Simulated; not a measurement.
Values are calculated unless marked as measured or tabulated.
All-electron atom: Po25+ in [Kr] 4d10 4f13. Code: a radial shooting solver on a logarithmic mesh with Libxc functionals. Model: scalar-relativistic Kohn-Sham, BLYP, spin-polarised, spherical densities, finite nucleus; open shells are filled with parallel spins first (spin-orbit coupling, left out, can overturn this in heavy ions); Fermi nuclear charge, rms radius 5.5628 fm.

Normalised radial functions P(r) = r R(r), r in bohr:

r	4p up	4d down
0.002031	0.0240	0.0002
0.002603	0.0359	0.0005
0.003336	0.0534	0.0009
0.004274	0.0790	0.0018
0.005434	0.1145	0.0033
0.006963	0.1661	0.0064
0.008923	0.2370	0.0123
0.01134	0.3273	0.0227
0.01454	0.4428	0.0422
0.01863	0.5735	0.0769
0.02368	0.6948	0.1338
0.03035	0.7754	0.2287
0.03889	0.7498	0.3725
0.04983	0.5492	0.5694
0.06335	0.1521	0.7924
0.08118	-0.4147	0.9953
0.104	-0.9408	1.0557
0.1322	-1.1080	0.8441
0.1695	-0.6699	0.2661
0.2172	0.3257	-0.5821
0.2761	1.3540	-1.3653
0.3538	1.8753	-1.7667
0.4533	1.6275	-1.5958
0.5809	0.9579	-1.0463
0.7385	0.3880	-0.4988
0.9464	0.0947	-0.1535
1.213	0.0128	-0.0282

4p up: eigenvalue -1363.5 eV, 2 radial nodes at r = 0.0680, 0.202 bohr, <r> = 0.389 bohr, 90 % of the charge inside 0.562 bohr. 4d down: eigenvalue -1099.1 eV, 1 radial node at r = 0.184 bohr, <r> = 0.403 bohr, 90 % of the charge inside 0.595 bohr.

The run behind this needed 0.23 s on one thread (processor not recorded).
